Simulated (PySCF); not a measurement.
## Electron correlation in Ts (tennessine, neutral)

Starting occupation: [Rn] 5f14 6d10 7s2 7p5, 7p1/2 with m_j = +1/2, 7p3/2 with m_j = -3/2, -1/2, +1/2, +3/2. Computed with PySCF 2.14 in dyall-v3z (30s29p20d13f, 308 functions), with X2C-1e with screened-nucleus spin-orbit coupling, Gaussian nucleus. Frozen: [Xe] 4f14 5d10 5f14; 25 electrons correlated; the 274 highest virtual spinors left out.

MP2 pair energies summed by pair of shells (mhartree):

```json
{"pair": "6d3/2-6d5/2", "energy": "-116.40", "share (%)": "17.3"}
{"pair": "6d5/2-6d5/2", "energy": "-79.81", "share (%)": "11.9"}
{"pair": "6d5/2-7p3/2", "energy": "-52.28", "share (%)": "7.8"}
{"pair": "7p3/2-7p3/2", "energy": "-44.01", "share (%)": "6.5"}
{"pair": "6d5/2-7s1/2", "energy": "-41.47", "share (%)": "6.2"}
{"pair": "6d3/2-6d3/2", "energy": "-35.25", "share (%)": "5.2"}
{"pair": "6d5/2-6p3/2", "energy": "-32.67", "share (%)": "4.9"}
{"pair": "6d3/2-7p3/2", "energy": "-31.84", "share (%)": "4.7"}
{"pair": "6d3/2-7s1/2", "energy": "-28.13", "share (%)": "4.2"}
{"pair": "6d3/2-6p3/2", "energy": "-24.96", "share (%)": "3.7"}
{"pair": "7p3/2-7s1/2", "energy": "-23.67", "share (%)": "3.5"}
{"pair": "7p1/2-7p3/2", "energy": "-15.07", "share (%)": "2.2"}
{"pair": "6d5/2-6p1/2", "energy": "-14.57", "share (%)": "2.2"}
{"pair": "6d5/2-7p1/2", "energy": "-13.84", "share (%)": "2.1"}
{"pair": "6p3/2-6p3/2", "energy": "-12.02", "share (%)": "1.8"}
{"pair": "6d3/2-6p1/2", "energy": "-11.76", "share (%)": "1.7"}
{"pair": "6p1/2-6p3/2", "energy": "-10.77", "share (%)": "1.6"}
{"pair": "6p3/2-7s1/2", "energy": "-9.96", "share (%)": "1.5"}
{"pair": "6d5/2-6s1/2", "energy": "-9.71", "share (%)": "1.4"}
{"pair": "6d3/2-7p1/2", "energy": "-9.59", "share (%)": "1.4"}
{"pair": "6p3/2-6s1/2", "energy": "-9.18", "share (%)": "1.4"}
{"pair": "6d3/2-6s1/2", "energy": "-7.10", "share (%)": "1.1"}
{"pair": "6p3/2-7p3/2", "energy": "-6.03", "share (%)": "0.9"}
{"pair": "7p1/2-7s1/2", "energy": "-5.85", "share (%)": "0.9"}
{"pair": "7s1/2-7s1/2", "energy": "-4.91", "share (%)": "0.7"}
{"pair": "6p1/2-6s1/2", "energy": "-4.18", "share (%)": "0.6"}
{"pair": "6p3/2-7p1/2", "energy": "-3.92", "share (%)": "0.6"}
{"pair": "6p1/2-7s1/2", "energy": "-2.86", "share (%)": "0.4"}
{"pair": "6p1/2-6p1/2", "energy": "-2.74", "share (%)": "0.4"}
{"pair": "6s1/2-6s1/2", "energy": "-2.15", "share (%)": "0.3"}
```

Total MP2 correlation energy: -672.44 mhartree.

This basis was not built for core-valence correlation, so the inner-shell part is incomplete.

The PySCF run behind this took 4.7 s of wall time on 8 threads of AMD EPYC 7R43. The host was shared with other jobs. Work shared with other runs, such as the integrals, isn't counted.
